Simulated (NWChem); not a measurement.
```tsv
	SMILES	formula	geometry optimised at
A	SS	H2S2	PBE0/def2-SVP
B	F[SiH](F)F	SiHF3	PBE0/def2-SVP
C	CO[Si]O	CH4O2Si, singlet	PBE0/def2-SVP
D	O([SiH3])[SiH3]	Si2H6O	PBE0/def2-SVP
```

**Question.** Rank by solvation free energy in water, lowest first, as NWChem gives it at PBE0/def2-SVP with SMD on gas-phase geometries. Flexible species stand in one conformer each, which need not be the lowest.

**Answer.** C (-4.4 kcal/mol), A (-1.9 kcal/mol), B (0.3 kcal/mol), D (2.6 kcal/mol)
